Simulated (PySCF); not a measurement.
Acid–base and redox partners of c1ccncc1. All species are isolated molecules in the gas phase. One relaxed conformer stands for each flexible species; it need not be the lowest. Strings in code marks are SMILES.

The HOMO–LUMO gap from two functionals at the same geometries (PBE0-D4/def2-TZVP), both in PySCF: PBE-D3(BJ)/def2-TZVP and PBE0-D4/def2-TZVP. 

```csv
species,PBE-D3(BJ)/def2-TZVP (eV),PBE0-D4/def2-TZVP (eV)
proton added at C1 (`[CH+]1CC=CN=C1` (not the most basic site)),1.32,3.81
proton added at C2 (`C1=CN=CC[CH+]1` (not the most basic site)),1.78,4.25
proton added at C3 (`C1=CC[N+]C=C1` (not the most basic site)),1.61,4.03
proton added at N4 (`c1cc[nH+]cc1`),4.56,6.45
```

Over these rows, drawn at random from the members with no instability flagged (it was tested for open shells, ions and some series alone), PBE minus PBE0-D4: mean -2.32 eV, from -2.49 eV to -1.89 eV.
